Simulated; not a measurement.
Cm40+, configuration [Kr] 4d10 4f10.

Method: scalar-relativistic Kohn-Sham, BLYP, spin-polarised, spherical densities, finite nucleus; open shells are filled with parallel spins first (spin-orbit coupling, left out, can overturn this in heavy ions); Fermi nuclear charge, rms radius 5.8153 fm; computed with a radial shooting solver on a logarithmic mesh with Libxc functionals.

Energy parts (Ry):
total: -60623.2882
kinetic: 72849.4287
electron-nucleus: -148361.8430
Hartree: 15790.9383
exchange-correlation: -901.8121

Orbitals (lengths in bohr, moments of r in powers of bohr; <r^-3> diverges for s and p1/2; r(max) is where P^2 peaks; r(90%) holds 90 % of the orbital's charge):
orbital,occ.,eigenvalue (Ry),r(90%),<r^2>,<r^-3>,r(max)
1s up,1,-9571.604,0.0238,0.0002317,-,0.007511
1s down,1,-9571.605,0.0238,0.0002317,-,0.007511
2s up,1,-1908.932,0.0841,0.003439,-,0.04518
2s down,1,-1908.915,0.0841,0.003439,-,0.04518
2p up,3,-1582.391,0.0829,0.003145,57100,0.03908
2p down,3,-1582.375,0.0829,0.003145,57110,0.03908
3s up,1,-568.8156,0.203,0.02193,-,0.1281
3s down,1,-568.3825,0.203,0.02191,-,0.1280
3p up,3,-478.8650,0.214,0.02386,14180,0.1318
3p down,3,-478.3992,0.214,0.02383,14200,0.1318
3d up,5,-406.0942,0.202,0.01989,1515,0.1079
3d down,5,-405.7311,0.202,0.01986,1518,0.1078
4s up,1,-222.3979,0.416,0.09598,-,0.2812
4s down,1,-221.7665,0.416,0.09611,-,0.2813
4p up,3,-191.9790,0.449,0.1108,4111,0.3008
4p down,3,-191.3975,0.449,0.1110,4097,0.3009
4d up,5,-163.7554,0.466,0.1159,416.6,0.3005
4d down,5,-163.1793,0.467,0.1162,414.8,0.3007
4f up,7,-135.7118,0.453,0.1033,99.57,0.2532
4f down,3,-135.0400,0.454,0.1037,99.30,0.2536
5s up,0,-115.0766,0.749,0.3232,-,0.5387
5s down,0,-114.7731,0.750,0.3243,-,0.5395
5p up,0,-102.9995,0.809,0.3754,1501,0.5818
5p down,0,-102.7388,0.811,0.3770,1491,0.5827

The highest occupied level is 4f down at -1837.3 eV. The electron density at the nucleus is 9.636e+06 e/bohr^3 (large components only). Summed over all electrons, <r^2> = 3.464 bohr^2, which gives a Langevin (diamagnetic) susceptibility term of -2.74 x 10^-6 cm^3/mol. Spin moment in Bohr magnetons: 4. The density falls to 0.001 e/bohr^3 at r = 0.98 bohr.

Time and hardware: the calculation behind this took 0.25 s on one thread (processor not recorded).
